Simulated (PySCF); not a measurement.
A species of formula C4H7FO2Si has this rotational fingerprint, computed with CAM-B3LYP/def2-SVPD in PySCF (dipole) on a GFN2-xTB geometry, gas phase:

- Rotational constants: A = 2721, B = 1595, C = 1038 MHz
- Dipole components: |μa| = 0.48 D, |μb| = 0.52 D, |μc| = 0.36 D
- Inertial defect: -15.49 u·Å²
- κ: -0.34

Task: Which candidate fits, each taken in the one conformer that was computed?
A. `[O:1]=[C:2]([OH:3])[SiH2:4]/[CH:5]=[CH:6]\[CH2:7][F:8]` with O1–C2–O3–H 0°, O1–C2–Si4–C5 0°, C2–Si4–C5–C6 180°, C5–C6–C7–F8 0°
B. `[CH3:1][C:2]1=[C:3]([F:4])[CH2:5][O:6][SiH2:7][O:8]1` with C2–C3–C5–O6 19°, C3–C5–O6–Si7 -30°, C5–O6–Si7–O8 22°, O6–Si7–O8–C2 0°
C. `[O:1]=[C:2]([OH:3])[C@:4]1([CH2:5][F:6])[CH2:7][SiH2:8]1` with O1–C2–O3–H 0°, O1–C2–C4–C5 170°, C2–C4–C5–F6 161°

Result: B. It is CC1=C(F)CO[SiH2]O1, an asymmetric top, point group C1. The candidates at the same level (rigid rotor, commonest isotopes):

```
                 SMILES  A (MHz)  B (MHz)  C (MHz)  μa (D)  μb (D)  μc (D)  Δ (u·Å²)  point group                        rotor
    O=C(O)[SiH2]/C=C\CF     4208    810.7    688.2    2.10    0.21    0.00     -9.16           Cs  near-prolate asymmetric top
     CC1=C(F)CO[SiH2]O1     2721     1595     1038    0.48    0.52    0.36    -15.49           C1               asymmetric top
O=C(O)[C@]1(CF)C[SiH2]1     2247     1553     1086    0.17    0.32    0.42    -85.09           C1               asymmetric top
```

`O=C(O)[SiH2]/C=C\CF` has A 55 % too high; `O=C(O)[C@]1(CF)C[SiH2]1` has A 17 % too low. No structure here is proved a minimum.

Timing: 3 timed runs behind this (TDDFT CAM-B3LYP/def2-SVPD; inputs of 15 atoms) needed 63 s to 2 min of wall time each, on one thread of AMD EPYC 7R43 or Arm Neoverse N1. The hosts were shared with other jobs, which can slow a run.
